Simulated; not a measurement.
input.yaml

```yaml
crystal:
  periodic: [false, false, false]
  atoms:
    - { symbol: Al, position_ang: [0.0, 0.0, 0.0] }
    - { symbol: "N", position_ang: [0.0, 0.0, 2.27] }
    - { symbol: H, position_ang: [-0.877, -0.2713, 2.8] }
    - { symbol: H, position_ang: [0.877, 0.2713, 2.8] }
    - { symbol: F, position_ang: [1.4635, 0.0, -0.845] }
    - { symbol: F, position_ang: [-1.4635, 0.0, -0.845] }
    - { symbol: Si, position_ang: [-0.3277, 2.4647, 0.8261] }
    - { symbol: H, position_ang: [-1.6846, 2.906, 0.5168] }
    - { symbol: H, position_ang: [-0.1132, 2.5276, 2.2689] }
    - { symbol: H, position_ang: [0.6318, 3.3357, 0.1537] }
    - { symbol: H, position_ang: [-0.1694, 1.2742, 2.0436] }
basis:
  gaussian: { orbitals: cc-pVDZ }
hamiltonian:
  xc: pbe
  dispersion: d4
relax:
  f_tol: 0.15
  max_steps: 25
  restrain:
    - { distance: [0, 6], at: 2.32, k: 30.0 }
    - { distance: [10, 1], at: 1.06, k: 30.0 }
    - { distance: [0, 1], at: 3.12, k: 30.0 }
    - { distance: [10, 6], at: 2.66, k: 30.0 }
```

Run as:

```bash
$ dft run input.yaml --threads 4 --pin off --max-ram 5120MiB --backend cpu --events-out ev --progress --plain --runs-dir out
```

Hardware: 4 threads of Arm Neoverse V2, on a shared host.

**Question.** Roughly how long does this run take, and how much memory?

**Answer.** 17 s, with a peak of 0.16 GiB, for 14 ionic steps.
